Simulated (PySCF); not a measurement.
# Computed properties of I₂, SMILES II

iodine (I2), SMILES II. Geometry: B3LYP-D3(BJ)/def2-TZVP. The def2 effective core potentials stand for the cores of I; spin–orbit coupling is left out. All values are computed for the isolated molecule unless a solvent is named; none is compared with measurement here.

**Structure.** The optimised structure has D∞h symmetry. All 1 harmonic modes at B3LYP-D3(BJ)/def2-TZVP (PySCF) are real, so it is a minimum.

**Vibrations.** No mode carries more than 0.5 km/mol of infrared intensity. The softest mode is at 212 cm⁻¹ and the zero-point energy is 0.3 kcal/mol.

**Electronic structure.** ωB97X/def2-TZVPD (PySCF) places the frontier levels at -9.55 and -1.74 eV, a gap of 7.81 eV, and gives a dipole moment of 0.00 D and a mean polarisability of 72.3 bohr³. PBE/def2-TZVPD (PySCF) at the same geometry gives -6.29 and -4.54 eV, so its gap is 6.06 eV narrower. An orbital gap is neither the optical nor the fundamental gap.

**Excitations.** TDDFT-B3LYP/def2-TZVPD (PySCF) has S1 at 2.11 eV (588 nm, f = 0.003, weak); the most intense of the 10 singlets computed lies at 6.61 eV (f = 0.49). Strengths of degenerate partners are summed. T1 (TDA) is at 1.56 eV. TDDFT-PBE/def2-TZVPD (PySCF) puts S1 at 2.03 eV.
